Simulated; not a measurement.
Correlation energies from several functionals, in hartree. Species: Sn3+ [Kr] 4d10 5s1; Fe3+ [Ar] 3d5; Pb4+ [Xe] 4f14 5d10; K+ [Ar]; Fr [Rn] 7s1. Calculated with a radial shooting solver on a logarithmic mesh with Libxc functionals: non-relativistic Kohn-Sham, exchange-only B88, spin-polarised, spherical densities, point nucleus. Every spin shell is full or empty, so the densities are truly spherical. Functionals are evaluated on that one density, not self-consistently.

functional     Sn3+      Fe3+     Pb4+        K+       Fr
PW92        -4.6196   -2.0222  -8.3669   -1.4702  -9.0757
VWN5        -4.6401   -2.0325  -8.4011   -1.4770  -9.1116
PZ          -4.6173   -2.0102  -8.3741   -1.4677  -9.0863
LYP         -2.4344   -1.0524  -4.3241  -0.77180  -4.7023
P86         -2.9031   -1.1607  -5.5242  -0.82177  -6.0344
AM05        -4.3070   -1.8573  -7.8943   -1.3371  -8.5618
OP (B88)    -2.3721   -1.0189  -4.2614  -0.74837  -4.6116
r2SCAN      -2.5665   -1.0257  -4.9425  -0.71603  -5.4168
B95         -3.1431   -1.2254  -6.1367  -0.84871  -6.6723
Tao-Mo      -2.4804  -0.96806  -4.8183  -0.66888  -5.2466

Timing: 5 timed runs behind this needed 0.2 to 0.45 s of wall time each (median 0.32 s), on one thread (processor not recorded).
